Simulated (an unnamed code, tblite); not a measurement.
Complexes of Cu with 10 d electrons: gap (eV) at several levels, gas phase, relaxed structures; the unnamed code, xTB through tblite. Names give formal oxidation states. A dash marks a value that wasn't run or was left out as unsound. The structures are stationary points that may keep the symmetry of their start. Remarks come from the PBE and PBE0 runs and from stability tests at other levels; not every state was tested.

```
                    species    state             geometry  GFN2-xTB  PBE-D4/def2-TZVP  PBE-D4/def2-TZVPD  PBE0-D4/def2-SVP  PBE0-D4/def2-TZVP                        remarks
    Cu(CNMe)(SH) (C2H4CuNS)  singlet   r2SCAN-D4/def2-SVP      1.51              2.57               2.59              4.32               4.44                              –
        Cu(C2H4)F (C2H4CuF)  singlet    B3LYP-D4/def2-SVP      2.67              3.17               3.19              5.58               5.69                              –
     Cu(C2H4)(SH) (C2H5CuS)  singlet     PBE0-D4/def2-SVP      1.65              2.58                  –              4.24               4.33                              –
         Cu(CO)Me (C2H3CuO)  singlet      PBE-D4/def2-SVP      0.92              2.47               2.44              4.24               4.35                              –
      Cu(NH3)(NH2) (CuN2H5)  singlet  r2SCAN-D4/def2-TZVP      6.12              2.44               2.39              4.23               4.45                              –
Cu(amdMe)(C3H6) (C7H15CuN2)  singlet      PBE-D4/def2-SVP      2.67              2.75                  –              4.74               4.74  restricted SCF unstable in HF
     Cu(THT)(SH) (C4H9CuS2)  singlet    B3LYP-D4/def2-SVP      1.57              2.92               2.90              4.95               4.95                              –
     Cu(IH)(OH) (C3H5CuN2O)  singlet   r2SCAN-D4/def2-SVP      2.00              2.93               2.97              4.86               5.17                              –
Cu(acac)(CNMe) (C7H10CuNO2)  singlet   r2SCAN-D4/def2-SVP      2.47              2.96                  –              5.34               5.29                              –
       Cu(pzH)F (C3H4CuFN2)  singlet      PBE-D4/def2-SVP      1.48              2.94               2.96              4.85               5.15                              –
```

Task: Estimate the column for PBE-D4/def2-SVP.

Result: Cu(CNMe)(SH) (C2H4CuNS) 2.46; Cu(C2H4)F (C2H4CuF) 2.92; Cu(C2H4)(SH) (C2H5CuS) 2.50; Cu(CO)Me (C2H3CuO) 2.39; Cu(NH3)(NH2) (CuN2H5) 2.15; Cu(amdMe)(C3H6) (C7H15CuN2) 2.72; Cu(THT)(SH) (C4H9CuS2) 2.85; Cu(IH)(OH) (C3H5CuN2O) 2.67; Cu(acac)(CNMe) (C7H10CuNO2) 3.01; Cu(pzH)F (C3H4CuFN2) 2.61.

Over the 7 species that have every level, the mean is 2.32 at GFN2-xTB, 2.58 at PBE-D4/def2-SVP, 2.78 at PBE-D4/def2-TZVP, 2.78 at PBE-D4/def2-TZVPD, 4.72 at PBE0-D4/def2-SVP, 4.89 at PBE0-D4/def2-TZVP. Orbital gaps grow with the share of exact exchange and aren't one observable across functionals.

Time and hardware: timed runs behind this (inputs of 7 to 25 atoms), on various AMD EPYC, Arm Neoverse and Intel Xeon processors, plus one NVIDIA H100 GPU for 9 of the runs. Of these: PBE-D4/def2-TZVP single point in the unnamed code (31 runs, 7 to 25 atoms), 1 to 37 s each on 2 to 4 threads, plus one NVIDIA H100 GPU for 3 of the runs; r2SCAN-D4/def2-TZVP relaxation in the unnamed code (8 atoms), 11 s on 4 threads; B3LYP-D4/def2-SVP relaxation in the unnamed code (2 runs, 8 to 16 atoms), 23 to 26 s each on 2 to 4 threads. The hosts and some GPUs were shared with other jobs. The unnamed code was a development build.
